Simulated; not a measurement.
Neutral roentgenium, 111 electrons, occupied as [Rn] 5f14 6d10 7s1 (a chosen configuration; the ground configuration is not known). Calculated with a radial shooting solver on a logarithmic mesh with Libxc functionals: scalar-relativistic Kohn-Sham, r2SCAN, spin-unpolarised, spherical densities, finite nucleus; meta-GGA in the generalised Kohn-Sham scheme; Fermi nuclear charge, rms radius 6.05 fm (estimated from 0.836 A^(1/3) + 0.57 fm).

X-ray form factor f0, the Fourier transform of the density (f0(0) = 111):

sin(theta)/lambda (1/angstrom),f0 (electrons)
0.05,109.614
0.1,105.907
0.15,100.862
0.2,95.371
0.25,89.964
0.3,84.875
0.4,75.854
0.5,68.254
0.6,61.821
0.8,51.630
1,44.101
1.25,37.293
1.5,32.248
2,24.472

The run behind this took 0.12 s of wall time on one thread (processor not recorded).
